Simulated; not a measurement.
Reactions of ClFH₆N₂Si₂, SMILES `N[SiH](F)[SiH](N)Cl`.

Calculated with an electronic-structure code (gas phase, PBE0-D4/def2-TZVP geometries, no zero-point term in ΔE). CCSD(T)/CBS adds triple-zeta CCSD(T) − MP2 to the extrapolated MP2 energy (def2 sets, frozen cores). This one scheme is used for every species. For Br, Ga outer-core shells are correlated without core-valence functions, which leaves a few kJ/mol of doubt a bond. Scalar relativity is left out up to krypton. Each species was taken in one conformer, which may not be the lowest.

```
                                                                                                    reaction  CCSD/CBS(def2) (kJ/mol)  CCSD(T)/CBS(def2) (kJ/mol)
                         `N[Si@H](Cl)[Si@@H](N)F` + `N[SiH](F)CO` → `N[Si@H](F)C[Si@@H](N)F` + `N[SiH](O)Cl`                     -263                        -262
                                               `N[Si@H](Cl)[Si@@H](N)F` + `BO` → `N[SiH](Cl)BO` + `N[SiH2]F`                       10                          11
            `N[Si@H](Cl)[Si@@H](N)F` + `[OH][Ga]([SH])[SH]` → `N[Si@H](Cl)[Si@@H](N)O` + `[F][Ga]([SH])[SH]`                       17                          17
                                          `N[Si@H](Cl)[Si@@H](N)F` + `FBBr` → `N[SiH](Cl)BF` + `N[SiH](F)Br`                        0                           3
                                       `N[Si@H](Cl)[Si@@H](N)F` + `C1=CN1` → `N[SiH2][SiH](N)Cl` + `FC1=CN1`                      254                         250
`N[Si@H](Cl)[Si@@H](N)F` + `N[Si@H](Cl)O[Si@@H](N)O` → `N[Si@H](F)O[Si@@H](N)O` + `N[Si@@H](Cl)[Si@@H](N)Cl`                      -19                         -19
                                              `N[Si@H](Cl)[Si@@H](N)F` + `BC` → `C[SiH](N)Cl` + `B[SiH](N)F`                       10                          12
                           `N[Si@H](Cl)[Si@@H](N)F` + `C=CC(=O)OC` → `CO[Si@@H](N)[Si@H](N)F` + `C=CC(=O)Cl`                       69                          65
                                        `N[Si@H](Cl)[Si@@H](N)F` + `COBCl` → `N[SiH](F)BCl` + `CO[SiH](N)Cl`                       46                          49
```

Largest T1 diagnostic: 0.015, for `C=CC(=O)Cl`.

Wall times of runs on species here (4 to 16 atoms): PBE0-D4/def2-TZVP relaxation (28 runs), 3.9 s to 2.8 min each on 2 to 4 threads, plus one NVIDIA H100 GPU for 8 of the runs; PBE0-D4/def2-TZVP vibrational analysis (20 runs), 13 s to 4.6 min each on 2 to 4 threads, plus one NVIDIA H100 GPU for 2 of the runs. They ran on various AMD EPYC, Arm Neoverse and Intel Xeon processors (where recorded). Some hosts and some GPUs were shared, and the program was a development build.
